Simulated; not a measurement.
Effect of the nuclear size on the astatine ion At3+, [Hg] 6p2. Calculated with a radial shooting solver on a logarithmic mesh with Libxc functionals: Dirac Kohn-Sham, PBE, spin-unpolarised, spherical densities, finite nucleus; open shells are shared between the two j in proportion to 2j + 1; Fermi nuclear charge, rms radius 5.5391 fm. The rms radius is varied about that value; shifts are against it.

[
 {"rms radius (fm)": "4.7415", "total energy shift (eV)": "-47.4", "density at nucleus (e/bohr^3)": "3.77e+06", "1s1/2 shift (meV)": "-18700", "2s1/2 shift (meV)": "-2930", "5p1/2 shift (meV)": "0.313", "6s1/2 shift (meV)": "-6.02", "6p1/2 shift (meV)": "0.490", "6p3/2 shift (meV)": "0.871", "7s1/2 (empty) shift (meV)": "-1.44"},
 {"rms radius (fm)": "5.096", "total energy shift (eV)": "-26.8", "density at nucleus (e/bohr^3)": "3.644e+06", "1s1/2 shift (meV)": "-10600", "2s1/2 shift (meV)": "-1660", "5p1/2 shift (meV)": "0.175", "6s1/2 shift (meV)": "-3.40", "6p1/2 shift (meV)": "0.277", "6p3/2 shift (meV)": "0.493", "7s1/2 (empty) shift (meV)": "-0.815"},
 {"rms radius (fm)": "5.5391", "total energy shift (eV)": "0", "density at nucleus (e/bohr^3)": "3.504e+06", "1s1/2 shift (meV)": "0.000", "2s1/2 shift (meV)": "0.000", "5p1/2 shift (meV)": "0.000", "6s1/2 shift (meV)": "0.000", "6p1/2 shift (meV)": "0.000", "6p3/2 shift (meV)": "0.000", "7s1/2 (empty) shift (meV)": "0.000"},
 {"rms radius (fm)": "5.9268", "total energy shift (eV)": "24.4", "density at nucleus (e/bohr^3)": "3.394e+06", "1s1/2 shift (meV)": "9650", "2s1/2 shift (meV)": "1510", "5p1/2 shift (meV)": "-0.156", "6s1/2 shift (meV)": "3.10", "6p1/2 shift (meV)": "-0.252", "6p3/2 shift (meV)": "-0.449", "7s1/2 (empty) shift (meV)": "0.742"},
 {"rms radius (fm)": "6.1207", "total energy shift (eV)": "37.0", "density at nucleus (e/bohr^3)": "3.342e+06", "1s1/2 shift (meV)": "14600", "2s1/2 shift (meV)": "2290", "5p1/2 shift (meV)": "-0.236", "6s1/2 shift (meV)": "4.69", "6p1/2 shift (meV)": "-0.381", "6p3/2 shift (meV)": "-0.679", "7s1/2 (empty) shift (meV)": "1.12"}
]

Slopes of the eigenvalues against <r^2> in GHz/fm^2, as finite differences over the two radii next to the reference (eigenvalue slopes, not the field-shift constants of lines): 1s1/2 534000, 2s1/2 83700, 5p1/2 -8.76, 6s1/2 172, 6p1/2 -14.0, 6p3/2 -24.9, 7s1/2 (empty) 41.1.

Timing: 5 timed runs behind this took 0.14 to 0.16 s of wall time each (median 0.15 s), on one thread (processor not recorded).
